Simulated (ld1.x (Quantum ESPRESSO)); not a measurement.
## berkelium (Bk): ultrasoft pseudisation with PBE, scalar-relativistic reference atom.

```json
{
 "Element": "berkelium (Bk)",
 "Generator": "ld1.x (Quantum ESPRESSO) 7.5",
 "Type": "ultrasoft",
 "Functional": "PBE",
 "Relativity": "scalar-relativistic",
 "Frozen core": "[Xe] 4f14 5d10",
 "Valence charge": "19",
 "Reference configuration": "5f9 6s2 6p6 6d0 7s1 7p1",
 "Partial waves": "6s (bound): rcut 2.05, rcutus 2.35 bohr; 7s (bound): rcut 2.05, rcutus 2.35 bohr; 6p (bound): rcut 2.20, rcutus 2.55 bohr; 7p (bound): rcut 2.20, rcutus 2.55 bohr; 6d (bound, empty): rcut 2.25, rcutus 3.00 bohr; 6d channel at 3 Ry: rcut 2.25, rcutus 3.00 bohr; 5f (bound): rcut 0.75, rcutus 0.95 bohr; 5f channel at 2.3 Ry: rcut 0.75, rcutus 0.95 bohr",
 "Local potential": "all-electron potential smoothed inside 0.85 bohr (lloc = -1)",
 "Core correction": "Bessel-smoothed model core inside 0.60 bohr",
 "Augmentation charge": "PSQ, radius 0.55 bohr"
}
```

All-electron outer shells of the reference configuration (PBE, scalar-relativistic, ld1.x):

```csv
shell,level (eV),outermost node (bohr),outermost maximum (bohr)
5p,-254.06,0.37,0.64
5d,-123.10,0.39,0.71
6s,-56.24,0.70,1.21
6p,-25.51,0.80,1.47
5f,-5.31,0.39,0.89
7s,-5.00,1.59,3.24
6d,-2.12,0.96,2.31
7p,-1.66,2.07,4.95
```

(1) Does this generation succeed?

## Answers

(1) No. ld1.x (Quantum ESPRESSO) 7.5 stopped with "find_q: too many iterations": no Bessel wave vectors were found that match the logarithmic derivative at the chosen radius.

Time and hardware: the calculation behind this lasted 0.29 s of wall time on one thread (processor not recorded).
